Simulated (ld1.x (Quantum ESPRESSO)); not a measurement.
radium: excitation energies, all-electron against TM semilocal

ld1.x (Quantum ESPRESSO) 7.5 input, shortened:

```
&input
   title='Ra', zed=88., rel=1, dft='PBE', iswitch=3,
   config='[Rn] 6d0 7s2 7p0'
 /
 &inputp
   pseudotype=1, tm=.true., lloc=1,
   nlcc=.false.
 /
3
7S  1  0   2.00   0.00  3.45  3.45  0.0
6D  3  2   0.00   0.00  4.20  4.20  0.0
6P  2  1   6.00   0.00  2.40  2.40  0.0
 &test
   configts(1)='6p6 6d0 7s2 7p0'
 /
```

Energies are relative to the spin-unpolarised reference configuration 6p6 6d0 7s2 7p0; without spin polarisation the order of configurations can differ from experiment. Not all tests gave a result: 2 of 7 tests not solved or not reliable. Left out of the table: 6p6 6d0 7s1 7p1 (pseudo-atom not self-consistent, printed error -21.0 eV); 6p6 6d0 7s0 7p2 (solver errors, printed error -6.6 eV).

```
valence configuration  charge  ΔE all-electron (eV)  error AE − PS (meV)
      6p6 6d0 7s1 7p0      +1                 5.445                 +5.5
      6p6 6d0 7s0 7p0      +2                15.593                  +26
    6p6 6d0 7s1.5 7p0    +0.5                 2.169                 +0.8
      6p5 6d0 7s2 7p0      +1                20.797                 -4.2
      6p6 6d1 7s0 7p0      +1                 7.080                  -14
```

Levels in the configuration 6p6 6d0 7s1 7p0:

```
level  all-electron (eV)  pseudo (eV)
   6p            -22.196      -22.138
   7s             -7.707       -7.691
```

Time and hardware: the run behind this took 2.5 s on one thread (processor not recorded).
